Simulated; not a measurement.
The same path of Cl3GeH (5 atoms, charge 0, multiplicity 1) was run twice with different band settings. Lost on the way: Ge1–H2, Ge1–Cl3. Made: H2–Cl3.

Theory: RKS PBE0-D4/def2-SVP.

Relaxed end points:

```xyz
5
Properties=species:S:1:pos:R:3
Ge 0.177 0.000 0.286
H -0.066 0.000 1.792
Cl 2.270 0.000 -0.138
Cl -0.690 1.732 -0.616
Cl -0.690 -1.732 -0.616
```

```xyz
5
Properties=species:S:1:pos:R:3
Ge -1.042 0.003 0.171
H 1.726 -0.006 2.128
Cl 1.895 0.003 0.850
Cl -0.787 1.685 -1.224
Cl -0.792 -1.685 -1.218
```

Common settings: spring 5.0 eV/Å²; optimiser quadratic models (default); start path through a guess of the saddle point; force threshold 0.05 eV/Å; iteration limit 60; end points relaxed.

| run | movable images | climbing image |
| --- | --- | --- |
| 1 | 9 | yes |
| 2 | 8 | no |

Problem. What does each run give, and how far can it be trusted?

Solution. Run 1: converged after 9 iterations, highest image 2.166 eV above the first end. A vibrational analysis at the climbing image gives one clearly imaginary mode, 1063i cm⁻¹: a first-order saddle point.
Run 2: converged after 9 iterations, highest image 2.166 eV above the first end. No image climbed, so the highest image needn't sit at the top of the path.
The orbitals stay closed-shell, which can raise the energy where a bond breaks towards radicals; this wasn't checked here.

Wall-clock times: PBE0-D4/def2-SVP relaxation (2 runs, 5 atoms), 20 to 41 s each; PBE0-D4/def2-SVP vibrational analysis, 83 s; PBE0-D4/def2-SVP path search (2 runs, 5 atoms), 4.2 to 5.4 min each. They ran on 2 threads of Intel Xeon Platinum 8259CL (Skylake/Cascade Lake). The times give a sense of scale, and aren't a controlled comparison. The hosts were shared with other jobs. The program was a development build.
